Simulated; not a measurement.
H4HfO4, charge +1, doublet, at the geometry of the source list (the multiplicity is a formal guess) (core potentials on Hf); PBE/def2-SV(P).

This input is right and runs as meant.

The input:
Input:
```yaml
crystal:
  periodic: [false, false, false]
  atoms:
    - {symbol: Hf, position_ang: [0.03150000, -0.21370000, -0.03530000]}
    - {symbol: O, position_ang: [1.54540000, -0.43880000, -1.10870000]}
    - {symbol: H, position_ang: [2.14800000, 0.31340000, -1.13200000]}
    - {symbol: O, position_ang: [0.44270000, 0.01220000, 1.77320000]}
    - {symbol: H, position_ang: [0.34870000, 0.93750000, 2.02920000]}
    - {symbol: O, position_ang: [-0.61720000, 1.44510000, -0.60730000]}
    - {symbol: H, position_ang: [-1.08080000, 1.38450000, -1.45360000]}
    - {symbol: O, position_ang: [-1.31010000, -1.51260000, -0.15670000]}
    - {symbol: H, position_ang: [-1.50840000, -1.92750000, 0.69120000]}
basis:
  gaussian:
    orbitals: def2-SV_P_.json
hamiltonian:
  xc: pbe
total_charge: 1
magnetization: {spin_polarized: true, initial_magnetization: 1}
```
The basis file holds def2-SV(P) in the JSON format of the Basis Set Exchange.

It converges to -350.56907 Eh.

Edit:
```diff
   xc: pbe
-total_charge: 1
+total_charge: 1.5
 magnetization: {spin_polarized: true, initial_magnetization: 1}
```

Q: Predict the outcome of the edited job.

A: The charge isn't a whole number. The program stops before any SCF cycle: `Error: invalid value for 'total_charge': a molecule in open space takes a whole number`.

Edit:
```diff
 crystal:
-  periodic: [false, false, false]
   atoms:
```

Q: Predict the outcome of the edited job.

A: periodic was left out. The program stops before any SCF cycle: `Error: YAML parse error: error: line 2 column 3: crystal: missing field 'lattice' (a structure is typed as 'lattice' and 'atoms', a molecule's as 'atoms' in Å alone, or read from a run's directory, 'checkpoint')`.

Edit:
```diff
 crystal:
-  periodic: [false, false, false]
+  periodic: [true, true, true]
   atoms:
```

Q: What does the program do after this edit?

A: periodic was left true beside a Gaussian basis. The program stops before any SCF cycle: `Error: YAML parse error: error: line 2 column 3: crystal: missing field 'lattice' (a structure is typed as 'lattice' and 'atoms', a molecule's as 'atoms' in Å alone, or read from a run's directory, 'checkpoint')`.

Edit:
```diff
   xc: pbe
-total_charge: 1
+total_charge: 2
 magnetization: {spin_polarized: true, initial_magnetization: 1}
```

Q: Predict the outcome of the edited job.

A: The charge was typed as 2. The program stops before any SCF cycle: `Error: a molecule whose nuclei and cores have a total charge of 48 cannot have a net charge of 2 together with 1 unpaired electrons`.
